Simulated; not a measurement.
Fr XV, configuration [Xe] 4f14 5d5.

Method: scalar-relativistic Kohn-Sham, exchange-only LDA, spin-polarised, spherical densities, point nucleus; open shells are filled with parallel spins first (spin-orbit coupling, left out, can overturn this in heavy ions); computed with a radial shooting solver on a logarithmic mesh with Libxc functionals.

Energy parts (eV):
part                   energy
total              -657886.25
kinetic             758314.34
electron-nucleus  -1635377.56
Hartree             230000.25
exchange            -10823.28

Orbitals (lengths in bohr, moments of r in powers of bohr):
[
 {"orbital": "1s up", "occ.": "1", "eigenvalue (eV)": "-101599.6", "<r^2>": "0.0003054", "<1/r>": "111.5"},
 {"orbital": "1s down", "occ.": "1", "eigenvalue (eV)": "-101599.6", "<r^2>": "0.0003054", "<1/r>": "111.5"},
 {"orbital": "2s up", "occ.": "1", "eigenvalue (eV)": "-18797.29", "<r^2>": "0.004598", "<1/r>": "26.24"},
 {"orbital": "2s down", "occ.": "1", "eigenvalue (eV)": "-18796.32", "<r^2>": "0.004598", "<1/r>": "26.24"},
 {"orbital": "2p up", "occ.": "3", "eigenvalue (eV)": "-15928.37", "<r^2>": "0.004007", "<1/r>": "22.50"},
 {"orbital": "2p down", "occ.": "3", "eigenvalue (eV)": "-15927.53", "<r^2>": "0.004007", "<1/r>": "22.50"},
 {"orbital": "3s up", "occ.": "1", "eigenvalue (eV)": "-4826.250", "<r^2>": "0.02949", "<1/r>": "9.703"},
 {"orbital": "3s down", "occ.": "1", "eigenvalue (eV)": "-4825.710", "<r^2>": "0.02948", "<1/r>": "9.704"},
 {"orbital": "3p up", "occ.": "3", "eigenvalue (eV)": "-4018.129", "<r^2>": "0.03104", "<1/r>": "8.638"},
 {"orbital": "3p down", "occ.": "3", "eigenvalue (eV)": "-4017.560", "<r^2>": "0.03103", "<1/r>": "8.638"},
 {"orbital": "3d up", "occ.": "5", "eigenvalue (eV)": "-3257.610", "<r^2>": "0.02574", "<1/r>": "8.066"},
 {"orbital": "3d down", "occ.": "5", "eigenvalue (eV)": "-3256.829", "<r^2>": "0.02574", "<1/r>": "8.066"},
 {"orbital": "4s up", "occ.": "1", "eigenvalue (eV)": "-1355.575", "<r^2>": "0.1381", "<1/r>": "4.217"},
 {"orbital": "4s down", "occ.": "1", "eigenvalue (eV)": "-1354.553", "<r^2>": "0.1381", "<1/r>": "4.217"},
 {"orbital": "4p up", "occ.": "3", "eigenvalue (eV)": "-1090.698", "<r^2>": "0.1594", "<1/r>": "3.753"},
 {"orbital": "4p down", "occ.": "3", "eigenvalue (eV)": "-1089.653", "<r^2>": "0.1593", "<1/r>": "3.754"},
 {"orbital": "4d up", "occ.": "5", "eigenvalue (eV)": "-804.4882", "<r^2>": "0.1755", "<1/r>": "3.389"},
 {"orbital": "4d down", "occ.": "5", "eigenvalue (eV)": "-803.2596", "<r^2>": "0.1751", "<1/r>": "3.392"},
 {"orbital": "4f up", "occ.": "7", "eigenvalue (eV)": "-493.5373", "<r^2>": "0.1829", "<1/r>": "3.036"},
 {"orbital": "4f down", "occ.": "7", "eigenvalue (eV)": "-492.1449", "<r^2>": "0.1816", "<1/r>": "3.042"},
 {"orbital": "5s up", "occ.": "1", "eigenvalue (eV)": "-462.4769", "<r^2>": "0.5971", "<1/r>": "1.893"},
 {"orbital": "5s down", "occ.": "1", "eigenvalue (eV)": "-457.0639", "<r^2>": "0.5924", "<1/r>": "1.906"},
 {"orbital": "5p up", "occ.": "3", "eigenvalue (eV)": "-380.0707", "<r^2>": "0.7353", "<1/r>": "1.667"},
 {"orbital": "5p down", "occ.": "3", "eigenvalue (eV)": "-373.8988", "<r^2>": "0.7306", "<1/r>": "1.676"},
 {"orbital": "5d up", "occ.": "5", "eigenvalue (eV)": "-286.1688", "<r^2>": "0.9614", "<1/r>": "1.425"},
 {"orbital": "5d down", "occ.": "0", "eigenvalue (eV)": "-279.5363", "<r^2>": "0.9606", "<1/r>": "1.429"}
]

The highest occupied level is 5d up at -286.17 eV. Summed over all electrons, <r^2> = 16.47 bohr^2, which gives a Langevin (diamagnetic) susceptibility term of -13 x 10^-6 cm^3/mol. For comparison, the ionisation energy in NIST's Atomic Spectra Database is 293 eV (theoretical). In exact Kohn-Sham theory the highest level is minus the ionisation energy, but local and semilocal functionals leave it too shallow, through self-interaction and a potential that decays too fast; potentials with the right tail come closer.

Time and hardware: the calculation behind this took 0.29 s of wall time on one thread (processor not recorded).
